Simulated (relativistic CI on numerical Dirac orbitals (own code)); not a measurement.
# Forbidden lines of Db XXXIV

Computed by Dirac-Coulomb-Breit CI, separate exchange-only KLI orbitals for each configuration, model QED, unscaled Slater integrals (own radial code, finite nucleus).

Configuration list (outside the closed core [Kr] 4d10 4f14): 5s²5p⁶5d⁴, 5s²5p⁶5d³5f, 5s²5p⁵5d⁵, 5s²5p⁶5d³5g, 5s²5p⁶5d³6s, 5s5p⁶5d⁵, 5s²5p⁶5d²5f6s, 5s²5p⁶5d³6p, 5s5p⁶5d⁴5f, 5s²5p⁶5d²6s6p, 5s²5p⁶5d³6d, 5s²5p⁶5d²6s², 5s²5p⁶5d5f6s², 5s²5p⁶5d5g6s², 5s²5p⁶5d6s²6p, 5p⁶5d⁶, 5p⁵5d⁷. Double excitations out of closed p, d and f shells are left out; levels of such configurations are missing from the list, as are those of other unlisted configurations, and high levels can miss mixing partners.

| λ vac (nm) | Lower | Upper | Type | A (s⁻¹) | gf | Branching (%) |
| --- | --- | --- | --- | --- | --- | --- |
| 26.880 | 5s²5p⁶5d⁴ ⁵D1 [2] | 5s²5p⁶5d⁴ ¹S0 [19] | M1 | 4.71e+04 | 5.10e-07 | 75.6 |
| 34.104 | 5s²5p⁶5d⁴ ⁵D2 [4] | 5s²5p⁶5d⁴ ¹D2 [18] | M1 | 5.73e+03 | 5.00e-07 | 42.6 |
| 35.032 | 5s²5p⁶5d⁴ ³F3 [5] | 5s²5p⁶5d⁴ ¹D2 [18] | M1 | 2.53e+03 | 2.33e-07 | 18.8 |
| 38.714 | 5s²5p⁶5d⁴ ⁵D1 [2] | 5s²5p⁶5d⁴ ³F2 [15] | M1 | 6.34e+03 | 7.13e-07 | 12.7 |
| 39.148 | 5s²5p⁶5d⁴ ³F3 [5] | 5s²5p⁶5d⁴ ³F4 [17] | M1 | 5.02e+04 | 1.04e-05 | 95.2 |
| 39.845 | 5s²5p⁶5d⁴ ⁵D2 [4] | 5s²5p⁶5d⁴ ³F2 [16] | M1 | 4.78e+04 | 5.69e-06 | 25.3 |
| 40.673 | 5s²5p⁶5d⁴ ⁵D3 [9] | 5s²5p⁶5d⁴ ³F2 [25] | M1 | 7.58e+04 | 9.39e-06 | 25.7 |
| 41.118 | 5s²5p⁶5d⁴ ³F3 [5] | 5s²5p⁶5d⁴ ³F2 [16] | M1 | 1.39e+05 | 1.76e-05 | 73.3 |
| 42.617 | 5s²5p⁶5d⁴ ⁵D0 [6] | 5s²5p⁶5d⁴ ³D1 [22] | M1 | 1.67e+05 | 1.37e-05 | 36.3 |
| 42.695 | 5s²5p⁶5d⁴ ⁵D2 [7] | 5s²5p⁶5d⁴ ³D1 [22] | M1 | 1.86e+05 | 1.53e-05 | 40.3 |
| 43.269 | 5s²5p⁶5d⁴ ³H4 [8] | 5s²5p⁶5d⁴ ³G5 [23] | M1 | 3.18e+04 | 9.82e-06 | 16.9 |
| 44.540 | 5s²5p⁶5d⁴ ³D1 [11] | 5s²5p⁶5d⁴ ³F2 [25] | M1 | 3.34e+04 | 4.97e-06 | 11.3 |
| 44.961 | 5s²5p⁶5d⁴ ⁵D2 [7] | 5s²5p⁶5d⁴ ³F3 [21] | M1 | 2.15e+05 | 4.55e-05 | 57.0 |
| 45.037 | 5s²5p⁶5d⁴ ³F3 [13] | 5s²5p⁶5d⁴ ³D3 [26] | M1 | 8.52e+04 | 1.81e-05 | 38.4 |
| 45.463 | 5s²5p⁶5d⁴ ⁵D2 [4] | 5s²5p⁶5d⁴ ³F2 [15] | M1 | 4.08e+04 | 6.32e-06 | 81.6 |
| 45.561 | 5s²5p⁶5d⁴ ³F4 [3] | 5s²5p⁶5d⁴ ³F3 [13] | M1 | 7.89e+04 | 1.72e-05 | 75.3 |
| 45.562 | 5s²5p⁶5d⁴ ³H5 [10] | 5s²5p⁶5d⁴ ³H6 [24] | M1 | 8.52e+04 | 3.45e-05 | 54.2 |
| 46.188 | 5s²5p⁶5d⁴ ³F3 [13] | 5s²5p⁶5d⁴ ³F2 [25] | M1 | 8.81e+04 | 1.41e-05 | 29.9 |
| 46.215 | 5s²5p⁶5d⁴ ³H5 [10] | 5s²5p⁶5d⁴ ³G5 [23] | M1 | 5.05e+04 | 1.78e-05 | 26.8 |
| 46.811 | 5s²5p⁶5d⁴ ⁵D2 [4] | 5s²5p⁶5d⁴ ³F3 [13] | M1 | 3.15e+03 | 7.24e-07 | 3.0 |
| 47.389 | 5s²5p⁶5d⁴ ³H4 [8] | 5s²5p⁶5d⁴ ⁵D4 [20] | M1 | 2.35e+05 | 7.13e-05 | 69.9 |
| 47.480 | 5s²5p⁶5d⁴ ⁵D1 [2] | 5s²5p⁶5d⁴ ⁵D2 [7] | M1 | 2.25e+05 | 3.81e-05 | 82.3 |
| 47.524 | 5s²5p⁶5d⁴ ⁵D3 [9] | 5s²5p⁶5d⁴ ³F3 [21] | M1 | 1.29e+05 | 3.07e-05 | 34.4 |
| 47.577 | 5s²5p⁶5d⁴ ⁵D1 [2] | 5s²5p⁶5d⁴ ⁵D0 [6] | M1 | 3.74e+05 | 1.27e-05 | 100.0 |
| 47.581 | 5s²5p⁶5d⁴ ³F2 [15] | 5s²5p⁶5d⁴ ³F2 [25] | M1 | 7.72e+04 | 1.31e-05 | 26.2 |
| 47.625 | 5s²5p⁶5d⁴ ¹I6 [12] | 5s²5p⁶5d⁴ ³H6 [24] | M1 | 7.15e+04 | 3.16e-05 | 45.5 |
| 47.649 | 5s²5p⁶5d⁴ ³F3 [5] | 5s²5p⁶5d⁴ ³G4 [14] | M1 | 3.18e+04 | 9.75e-06 | 95.7 |
| 47.994 | 5s²5p⁶5d⁴ ⁵D3 [9] | 5s²5p⁶5d⁴ ⁵D4 [20] | M1 | 7.89e+04 | 2.45e-05 | 23.4 |
| 48.339 | 5s²5p⁶5d⁴ ¹I6 [12] | 5s²5p⁶5d⁴ ³G5 [23] | M1 | 3.57e+04 | 1.38e-05 | 19.0 |
| 48.578 | 5s²5p⁶5d⁴ ³F3 [5] | 5s²5p⁶5d⁴ ³F3 [13] | M1 | 2.20e+04 | 5.45e-06 | 21.0 |
| 48.636 | 5s²5p⁶5d⁴ ⁵D2 [4] | 5s²5p⁶5d⁴ ³D1 [11] | M1 | 1.51e+05 | 1.60e-05 | 98.7 |
| 49.455 | 5s²5p⁶5d⁴ ³F4 [3] | 5s²5p⁶5d⁴ ³H5 [10] | M1 | 8.02e+04 | 3.23e-05 | 99.8 |
| 49.783 | 5s²5p⁶5d⁴ ³D1 [11] | 5s²5p⁶5d⁴ ³D1 [22] | M1 | 8.84e+04 | 9.85e-06 | 19.2 |
| 50.946 | 5s²5p⁶5d⁴ ³H5 [10] | 5s²5p⁶5d⁴ ⁵D4 [20] | M1 | 1.49e+04 | 5.22e-06 | 4.4 |
| 51.260 | 5s²5p⁶5d⁴ ³G4 [14] | 5s²5p⁶5d⁴ ³G5 [23] | M1 | 6.90e+04 | 2.99e-05 | 36.7 |
| 53.130 | 5s²5p⁶5d⁴ ³P0 [1] | 5s²5p⁶5d⁴ ⁵D1 [2] | M1 | 1.60e+05 | 2.03e-05 | 100.0 |
| 53.342 | 5s²5p⁶5d⁴ ³F4 [3] | 5s²5p⁶5d⁴ ³H4 [8] | M1 | 1.45e+05 | 5.56e-05 | 89.3 |
| 53.612 | 5s²5p⁶5d⁴ ³F2 [15] | 5s²5p⁶5d⁴ ³D1 [22] | M1 | 1.43e+04 | 1.84e-06 | 3.1 |
| 54.270 | 5s²5p⁶5d⁴ ⁵D2 [4] | 5s²5p⁶5d⁴ ⁵D3 [9] | M1 | 6.62e+04 | 2.05e-05 | 41.2 |
| 55.817 | 5s²5p⁶5d⁴ ³F2 [16] | 5s²5p⁶5d⁴ ³F2 [25] | M1 | 1.08e+04 | 2.52e-06 | 3.7 |
| 56.483 | 5s²5p⁶5d⁴ ³G4 [14] | 5s²5p⁶5d⁴ ³F3 [21] | M1 | 1.39e+04 | 4.65e-06 | 3.7 |
| 56.659 | 5s²5p⁶5d⁴ ³F3 [5] | 5s²5p⁶5d⁴ ⁵D3 [9] | M1 | 9.34e+04 | 3.15e-05 | 58.2 |
| 57.525 | 5s²5p⁶5d⁴ ³F3 [5] | 5s²5p⁶5d⁴ ³H4 [8] | M1 | 1.71e+04 | 7.63e-06 | 10.6 |
| 58.050 | 5s²5p⁶5d⁴ ⁵D2 [4] | 5s²5p⁶5d⁴ ⁵D2 [7] | M1 | 4.39e+04 | 1.11e-05 | 16.0 |
| 78.087 | 5s²5p⁶5d⁴ ³D1 [11] | 5s²5p⁶5d⁴ ¹S0 [19] | M1 | 1.06e+04 | 9.69e-07 | 17.0 |

Terms are leading LS components. Brackets give the number of a level in order of energy, since labels repeat. The list gives strong lines, with weight on those to low levels, among the lowest 200 of 2221 levels, so that lines to higher ones, which can be the strongest, are missing. Levels whose partners in the same complex of configurations lie outside the list can be far off, and so can their lines. Rates are taken at the computed energies, electric ones in the length gauge.

At this charge energies of transitions that change n are usually good to better than 1 %, and those within a shell (Δn = 0) to a few per cent. Terms inside the open d or f shell come out 10 to 20 % too wide with unscaled integrals.

LS names give the leading component of a level, which can be under half, so a name can repeat, a term be missing and a line seem to break the LS rules.

Time and hardware: the calculation behind this took 2.8 s (wall time) on one thread of Intel Xeon Platinum 8375C (Ice Lake). The host was shared with other jobs, which can slow a run.
